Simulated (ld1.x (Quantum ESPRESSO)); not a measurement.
## Building the PAW potential for Pt (PBE, scalar-relativistic).

| Property | Result |
| --- | --- |
| Element | platinum (Pt) |
| Generator | ld1.x (Quantum ESPRESSO) 7.5 |
| Type | PAW |
| Functional | PBE |
| Relativity | scalar-relativistic |
| Frozen core | [Kr] 4d10 |
| Valence charge | 32 |
| Reference configuration | 4f14 5s2 5p6 5d9 6s0.75 6p0.25 |
| Partial waves | 5s (bound): rcut 1.25, rcutus 1.75 bohr; 6s (bound): rcut 1.25, rcutus 1.75 bohr; 5p (bound): rcut 1.75, rcutus 2.20 bohr; 6p (bound): rcut 1.75, rcutus 2.20 bohr; 5d (bound): rcut 1.85, rcutus 2.35 bohr; 5d channel at 3.05 Ry: rcut 1.85, rcutus 2.35 bohr; 4f (bound): rcut 0.95, rcutus 1.05 bohr; 4f channel at -4.7 Ry: rcut 0.95, rcutus 1.05 bohr |
| Local potential | all-electron potential smoothed inside 1.95 bohr (lloc = -1) |
| Core correction | Bessel-smoothed model core, default radius (core density twice the valence density) |
| Augmentation charge | PSQ, radius 0.95 bohr |

All-electron outer shells of the reference configuration (PBE, scalar-relativistic, ld1.x):

```csv
shell,level (eV),outermost node (bohr),outermost maximum (bohr)
4p,-520.49,0.22,0.41
4d,-307.39,0.20,0.42
5s,-102.39,0.49,0.87
4f,-70.64,–,0.38
5p,-56.59,0.53,0.98
5d,-6.69,0.57,1.26
6s,-6.08,1.14,2.38
6p,-1.16,1.36,3.64
```

Question: Is a potential produced?

Answer: No. ld1.x (Quantum ESPRESSO) 7.5 stopped with "compute_chi: chi too large beyond r_c": the function χ = (ε − T − V_loc)φ does not vanish beyond the cutoff radius.

Run time: the calculation behind this lasted 0.62 s of wall time on one thread (processor not recorded).
